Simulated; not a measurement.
Values are calculated unless marked as measured or tabulated.
The mean radii <r> (bohr) of the occupied orbitals of an atom or ion are listed with their occupations. Code: a radial shooting solver on a logarithmic mesh with Libxc functionals. Model: non-relativistic Kohn-Sham, LDA (Slater exchange, Perdew-Wang correlation), spin-unpolarised, spherical densities, point nucleus.

orbital  occ.      <r>
1s          2  0.01559
2s          2  0.06511
2p          6  0.05486
3s          2   0.1615
3p          6   0.1529
3d         10   0.1321
4s          2   0.3414
4p          6   0.3398
4d         10   0.3339
4f         14   0.3167
5s          2   0.6933
5p          6   0.7192
5d         10   0.7887
6s          2    1.542
6p          6    1.715
5f          8    1.074

Name the element and its charge.

Answer. Z = 97, berkelium, charge +3: Bk3+ in [Rn] 5f8. The 1s radius gives Z: for a bare nucleus <r> = 1.5/Z, 0.01546 bohr for Z = 97, and screening makes it slightly larger (0.01559 here). The occupations add up to 94, and the charge is Z minus that.

The run behind this needed 0.15 s (wall time) on one thread (processor not recorded).
